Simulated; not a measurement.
A geometry optimisation was started from the structure below. GeF3(OH), start shape: square planar, trans F/F, F/O.

```xyz
6

Ge    -0.4103     0.0000    -0.1465
O      1.5467     0.0000    -0.1465
H      1.9567     0.0000     0.7326
F     -0.4103     1.8623    -0.1465
F     -2.2726     0.0000    -0.1465
F     -0.4103    -1.8623    -0.1465
```
Charge 0, spin multiplicity 1.

Method: B3LYP (VWN5)-D3(BJ)/def2-TZVP, restricted as run.

After 14 energy evaluations the energy has fallen by 301.0 kJ/mol and the intended bonds are there, in a shape that is tetrahedral. The end point (Cs): first-order saddle, 79i cm⁻¹. The lowest imaginary mode moves mainly H3. The symmetry of the start probably held the run here.
Pushed off the saddle, the structure relaxes by a further 0.41 kJ/mol and now the bonds are those of the previous point, in a shape that is tetrahedral (now against before: another conformation, F–Ge–O–H torsions 60/180° against 0/121°). The end point (Cs): minimum.

Final geometry:
```xyz
6

Ge    -0.2928     0.0506    -0.2003
O      1.3087     0.2296     0.4532
H      1.5604    -0.4691     1.0693
F     -0.5789     1.3590    -1.2552
F     -1.5062     0.0521     1.0105
F     -0.4913    -1.4086    -1.0774
```

Bonds are judged by distance (1.2 times the sum of covalent radii, 1.32 for bridging hydrogen, 1.5 where pieces are held stiffly; atoms across a flat four-ring of two O, N, S or halogen bridges, and doubly bridged s-block atoms, are not joined).
